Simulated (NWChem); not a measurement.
```json
[
 {"": "A", "SMILES": "[SH][MgH]", "formula": "MgH2S", "geometry optimised at": "PBE0/def2-SVP"},
 {"": "B", "SMILES": "[AlH3]", "formula": "AlH3", "geometry optimised at": "PBE0/def2-SVP"},
 {"": "C", "SMILES": "[SbH3]", "formula": "SbH3", "geometry optimised at": "PBE0/def2-SVP"},
 {"": "D", "SMILES": "B", "formula": "BH3", "geometry optimised at": "PBE0/def2-SVP"}
]
```

Question: Rank by static isotropic polarisability, lowest first, as NWChem gives it at PBE/def2-SVPD; def2 core potentials past Kr.

Answer: D (18.5 bohr³), B (33.9 bohr³), C (47.4 bohr³), A (56.2 bohr³)
